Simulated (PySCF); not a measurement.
A series of substituents X on one scaffold: NC-X. Gas-phase values, no solvent. One relaxed conformer stands for each flexible species; it need not be the lowest. Strings in code marks are SMILES.

Level of theory: PySCF with PBE-D3(BJ)/def2-TZVP // B3LYP-D3(BJ)/def2-TZVP. All candidates: neutral, multiplicity 1. Delta-SCF ions had no search for a lower state. Excitations are Tamm–Dancoff values on a coarser integration grid. The basis has no diffuse functions, so Rydberg states are missing or too high.

```yaml
dipole_moment: 3.42 D
vertical ionisation energy (Delta-SCF): 10.83 eV
T1 excitation (TDA): 3.15 eV
```

Question: Name which member has these values.
A. `CC(=O)C#N`
B. `N#C[SeH]`
C. `N#CC1CC1`
D. `C[S@](=O)C#N`

Answer: A, `CC(=O)C#N`. The others give `C[S@](=O)C#N`: 3.95 D, 10.03 eV, 3.96 eV; `N#C[SeH]`: 3.66 D, 10.19 eV, 4.33 eV; `N#CC1CC1`: 4.30 D, 10.54 eV, 6.13 eV
